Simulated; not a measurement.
Values are calculated unless marked as measured or tabulated.
Ionisation ladder of rubidium, from Rb22+ to Rb36+. Each ion is in the ground configuration listed by NIST, and IE = E(next ion) - E(this ion), with E = 0 for the bare nucleus. Code: a radial shooting solver on a logarithmic mesh with Libxc functionals. Model: scalar-relativistic Kohn-Sham, exchange-only LDA, spin-polarised, spherical densities, point nucleus; open shells are filled with parallel spins first (spin-orbit coupling, left out, can overturn this in heavy ions).

| species | configuration | E (hartree) | IE, Delta-SCF (eV) | -e(HOMO) (eV) | HOMO | <r> HOMO (bohr) | IE, NIST (eV) | kind | error (eV) |
|---|---|---|---|---|---|---|---|---|---|
| Rb22+ | [Ne] 3s2 3p3 | -2674.30745 | 1021.2 | 995.69 | 3p up | 0.432 | 1024 | semi-emp. | -2.8 |
| Rb23+ | [Ne] 3s2 3p2 | -2636.77883 | 1072.7 | 1047.2 | 3p up | 0.427 | 1080 | semi-emp. | -7.3 |
| Rb24+ | [Ne] 3s2 3p1 | -2597.35775 | 1123.8 | 1098.6 | 3p up | 0.423 | 1125 | semi-emp. | -1.2 |
| Rb25+ | [Ne] 3s2 | -2556.05752 | 1238.7 | 1216.6 | 3s | 0.431 | 1243 | semi-emp. | -3.8 |
| Rb26+ | [Ne] 3s1 | -2510.53562 | 1295.4 | 1272.9 | 3s up | 0.427 | 1294.6 | semi-emp. | +0.8 |
| Rb27+ | [Ne] | -2462.93061 | 3147.3 | 3075.6 | 2p | 0.152 | 3133 | semi-emp. | +14.0 |
| Rb28+ | [He] 2s2 2p5 | -2347.26841 | 3292.2 | 3220.5 | 2p down | 0.150 | 3281 | semi-emp. | +11.2 |
| Rb29+ | [He] 2s2 2p4 | -2226.28087 | 3435.4 | 3365.0 | 2p down | 0.148 | 3443 | semi-emp. | -7.6 |
| Rb30+ | [He] 2s2 2p3 | -2100.03303 | 3634.4 | 3558.0 | 2p up | 0.146 | 3600 | semi-emp. | +34.4 |
| Rb31+ | [He] 2s2 2p2 | -1966.47296 | 3788.3 | 3711.9 | 2p up | 0.144 | 3815 | semi-emp. | -26.7 |
| Rb32+ | [He] 2s2 2p1 | -1827.25684 | 3940.2 | 3865.4 | 2p up | 0.142 | 3988 | semi-emp. | -47.8 |
| Rb33+ | [He] 2s2 | -1682.45654 | 4204.6 | 4149.0 | 2s | 0.165 | 4214 | semi-emp. | -9.4 |
| Rb34+ | [He] 2s1 | -1527.94175 | 4354.2 | 4297.7 | 2s up | 0.164 | 4356.9 | theory | -2.7 |
| Rb35+ | [He] | -1367.92836 | 18290.2 | 18063.7 | 1s | 0.0400 | 18305.9 | theory | -15.6 |
| Rb36+ | 1s1 | -695.77442 | 18933.0 | 18702.5 | 1s up | 0.0396 | 18965.5 | theory | -32.6 |

Reference values: NIST Atomic Spectra Database (exp. = measured, semi-emp. = semi-empirical, theory = theoretical value adopted there). Errors are taken from the NIST values before rounding. The ionisation energy per charge of the ion left behind rises most, in proportion, at Rb35+ ([He]), from 124.41 to 508.06 eV. Against the entries that are not theoretical the mean signed error is -0.2 % and the largest -1.2 %. Open shells are spherical and high-spin; term and fine-structure splittings are not resolved.

Time and hardware: 15 timed runs behind this needed 0.02 to 0.11 s of wall time each (median 0.07 s), on one thread (processor not recorded).
